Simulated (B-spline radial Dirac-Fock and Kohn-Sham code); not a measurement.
**Form factor and incoherent scattering function of Fr⁹⁺**

System: Fr⁹⁺, 1s2 2s2 2p6 3s2 3p6 3d10 4s2 4p6 4d10 4f14 5s2 5p6 5d10.

Level of theory: configuration-average Dirac-Fock orbitals; a radial B-spline solver. f₀ is the Fourier transform of the spherical electron density, S the Waller-Hartree incoherent function, and s = sin θ/λ.

```
s (Å⁻¹)      f₀       S
      0  78.000   0.000
   0.08  76.917   0.949
    0.1  76.324   1.453
   0.12  75.612   2.043
   0.14  74.791   2.706
   0.18  72.859   4.193
   0.22  70.607   5.812
   0.26  68.122   7.482
   0.32  64.146   9.970
    0.4  58.771  13.166
   0.49  53.112  16.624
   0.59  47.657  20.355
   0.73  41.525  25.258
   0.89  36.086  30.099
   1.09  30.601  34.934
   1.34  25.009  39.735
   1.63  20.176  44.445
      2  16.358  49.633
   2.45  13.771  54.846
      3  11.467  59.554
   3.67   8.922  63.426
   4.49   6.638  66.658
    5.5   5.178  69.439
```

f₀ starts at the number of electrons, 78, and has fallen to half at s ≈ 0.80 Å⁻¹. The sum of ⟨r²⟩ over the electrons is 23.33 bohr².

Values without a named source are computed, but for edge energies of neutral atoms, which are taken from tables.
